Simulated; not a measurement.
The numbers below are computed, except where a source is named.
Task: These are the eigenvalues of the occupied orbitals of an atom or ion with whole-number occupations (Ry). Level of theory: scalar-relativistic Kohn-Sham, LDA (Slater exchange, Perdew-Zunger correlation), spin-polarised, spherical densities, finite nucleus; Fermi nuclear charge, rms radius of each element as measured or else 0.836 A^(1/3) + 0.57 fm (a radial shooting solver on a logarithmic mesh with Libxc functionals).

1s up: -11871.91
1s down: -11871.91
2s up: -2343.845
2s down: -2343.841
2p up: -1838.227
2p down: -1838.224
3s up: -616.7089
3s down: -616.7073
3p up: -480.3273
3p down: -480.3257
3d up: -385.5803
3d down: -385.5779
4s up: -169.6948
4s down: -169.6917
4p up: -125.4121
4p down: -125.4090
4d up: -89.32798
4d down: -89.32454
4f up: -54.01286
4f down: -54.00969
5s up: -41.40743
5s down: -41.40109
5p up: -26.92348
5p down: -26.91752
5d up: -14.22888
5d down: -14.22176
6s up: -7.10887
6s down: -7.07328
6p up: -3.65646
6p down: -3.59085
5f up: -2.65395
5f down: -2.63342
6d up: -1.05537
7p up: -0.65621

Which element is it, and in what charge state? The configuration may be excited. Open shells, if any, are filled with parallel spins first.

Result: Z = 105, dubnium, charge +1: Db+ in [Rn] 5f14 6d2 7p2. The list shows which subshells hold electrons but not how many an open one holds; the 1s level, -5936 hartree, gives Z - s = 109.0 by -(Z - s)^2/2, which with screening and relativity narrows Z to a few neighbours, and the depths of the outer levels then fix element, charge and occupations together.

Timing: the calculation behind this took 0.36 s on one thread (processor not recorded).
